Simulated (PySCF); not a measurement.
Isomers of C4H4FNO2, one GFN2-xTB conformer each. Single-point energies are computed at PBE0/pcSseg-1 (PySCF, gas phase, no added dispersion term), electronic only.

```csv
SMILES,GFN2-xTB relative energy (kcal/mol)
C=N/C(F)=C\OC=O,28.2
N#C[C@@H]1CO[C@@H](F)O1,13.2
COC(=O)[C@H](F)C#N,25.7
OCc1ncc(F)o1,0.0
C=N/C(F)=C/OC=O,28.1
```

Conformers: `[CH2:1]=[N:2]/[C:3]([F:4])=[CH:5]\[O:6][CH:7]=[O:8]` with C1–N2–C3–F4 0°, C3–C5–O6–C7 180°, C5–O6–C7–O8 0°; `[N:1]#[C:2][C@@H:3]1[CH2:4][O:5][C@@H:6]([F:7])[O:8]1` with C2–C3–C4–O5 -109°, C3–C4–O5–C6 -26°, C4–O5–C6–F7 -82°, O5–C6–O8–C3 -30°; `[CH3:1][O:2][C:3](=[O:4])[C@H:5]([F:6])[C:7]#[N:8]` with C1–O2–C3–O4 0°, O2–C3–C5–F6 29°; `[OH:1][CH2:2][c:3]1[n:4][cH:5][c:6]([F:7])[o:8]1` with H–O1–C2–C3 -36°, O1–C2–C3–N4 24°; `[CH2:1]=[N:2]/[C:3]([F:4])=[CH:5]/[O:6][CH:7]=[O:8]` with C1–N2–C3–F4 0°, C3–C5–O6–C7 180°, C5–O6–C7–O8 0°.

**Question.** What does PBE0/pcSseg-1 give for the same structures?

**Answer.** 
```
                 SMILES  PBE0/pcSseg-1 E (Eh)  PBE0/pcSseg-1 (kcal/mol)  GFN2-xTB (kcal/mol)  point group
N#C[C@@H]1CO[C@@H](F)O1            -459.29968                       0.0                 13.2           C1
           OCc1ncc(F)o1            -459.29873                       0.6                  0.0           C1
     COC(=O)[C@H](F)C#N            -459.29783                       1.2                 25.7           C1
        C=N/C(F)=C/OC=O            -459.28221                      11.0                 28.1           Cs
        C=N/C(F)=C\OC=O            -459.27912                      12.9                 28.2           Cs
```

GFN2-xTB puts OCc1ncc(F)o1 lowest instead; measured from each level's own lowest isomer, the values differ by up to 24.5 kcal/mol (COC(=O)[C@H](F)C#N: 25.7 against 1.2). As drawn, the lowest has a C≡N group, which the highest lacks; the highest has a C=O bond, a C=N bond and a C(=O)–O unit, which the lowest lacks. Neighbours under 2.5 kcal/mol apart (N#C[C@@H]1CO[C@@H](F)O1 and OCc1ncc(F)o1; OCc1ncc(F)o1 and COC(=O)[C@H](F)C#N; C=N/C(F)=C/OC=O and C=N/C(F)=C\OC=O) can change places with a better method, another conformer or zero-point energy. C=N/C(F)=C/OC=O and C=N/C(F)=C\OC=O are stereoisomers, 1.9 kcal/mol apart in the conformers taken.

**Question.** Which frontier levels, dipoles and rotational constants go with these structures?

**Answer.** 
| SMILES | HOMO (eV, PBE0/pcSseg-1) | LUMO (eV) | dipole (D) | A, B, C (MHz) |
| --- | --- | --- | --- | --- |
| N#C[C@@H]1CO[C@@H](F)O1 | -9.16 | -0.29 | 2.36 | 5404, 1443, 1304 |
| OCc1ncc(F)o1 | -7.27 | -0.31 | 1.35 | 6770, 1262, 1080 |
| COC(=O)[C@H](F)C#N | -8.94 | -1.14 | 3.35 | 3229, 1450, 1304 |
| C=N/C(F)=C/OC=O | -7.21 | -1.84 | 1.90 | 6468, 998.4, 864.9 |
| C=N/C(F)=C\OC=O | -7.18 | -1.91 | 2.28 | 5696, 1040, 879.6 |

Time and hardware: 5 timed runs behind this (PBE0/pcSseg-1 NMR shielding; inputs of 12 atoms) took 16 to 50 s of wall time each (median 17 s), on one thread of Arm Neoverse V2 or Intel Xeon at 2.7 GHz (where recorded). Some hosts were shared, so the times are rough.
